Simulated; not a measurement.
Start from `[SiH3]C#CCBr` and change one atom or group to get `[SiH3]C#CC=S`.

PBE0-D4/def2-TZVP geometries, multiplicity 1.

Scalar relativity is left out up to krypton.

| property | `[SiH3]C#CCBr` |
| --- | --- |
| size of the dipole moment (B3LYP/def2-TZVPP) / D | 1.49 |
| HOMO energy (PBE/def2-TZVPP) / eV | -6.76 |
| HOMO energy (B3LYP/def2-TZVPP) / eV | -7.74 |
| LUMO energy (ωB97M-V/def2-TZVPP) / eV | 0.82 |
| LUMO energy (PBE0/def2-TZVPP) / eV | -1.22 |
| HOMO–LUMO gap (PBE0/def2-TZVPP) / eV | 6.77 |

Q: What does the change do to each property? (Estimate.)

A: The calculation gave: 
```json
{"property": "size of the dipole moment (B3LYP/def2-TZVPP) / D", "`[SiH3]C#CC=S`": "2.01", "shift": "0.52"}
{"property": "HOMO energy (PBE/def2-TZVPP) / eV", "`[SiH3]C#CC=S`": "-5.58", "shift": "1.18"}
{"property": "HOMO energy (B3LYP/def2-TZVPP) / eV", "`[SiH3]C#CC=S`": "-6.61", "shift": "1.13"}
{"property": "LUMO energy (ωB97M-V/def2-TZVPP) / eV", "`[SiH3]C#CC=S`": "-1.17", "shift": "-1.99"}
{"property": "LUMO energy (PBE0/def2-TZVPP) / eV", "`[SiH3]C#CC=S`": "-3.21", "shift": "-1.99"}
{"property": "HOMO–LUMO gap (PBE0/def2-TZVPP) / eV", "`[SiH3]C#CC=S`": "3.66", "shift": "-3.11"}
```

With PBE0 the HOMO rises by 1.13 eV and the LUMO falls by 1.99 eV, so the gap narrows by about 3.12 eV. PBE moves the HOMO by 1.18 eV and ωB97M-V by 1.04 eV. Dipoles are sizes alone; their direction can turn.

B3LYP here is the variant with VWN-RPA as its local correlation; programs differ in this.

Spin–orbit coupling is left out; it splits and shifts lone-pair levels of the heavy atoms by tenths of an eV.

Positive LUMOs are unbound, so they and the gaps depend on the basis.

Wall-clock times of runs on species here (9 to 10 atoms): PBE0-D4/def2-TZVPP single point (2 runs), 3.8 to 4.1 s each on 2 to 4 threads; B97M-V/def2-TZVPP single point, 12 s on 2 threads; wB97M-V/def2-TZVPP single point (2 runs), 14 to 15 s each on 2 to 4 threads; PBE0-D4/def2-TZVP relaxation (2 runs), 34 to 39 s each on 2 to 4 threads; PBE0-D4/def2-TZVP vibrational analysis, 2.8 min on 2 threads. They ran on Arm Neoverse V1 or Arm Neoverse V2. The hosts were shared with other jobs. The program was a development build.
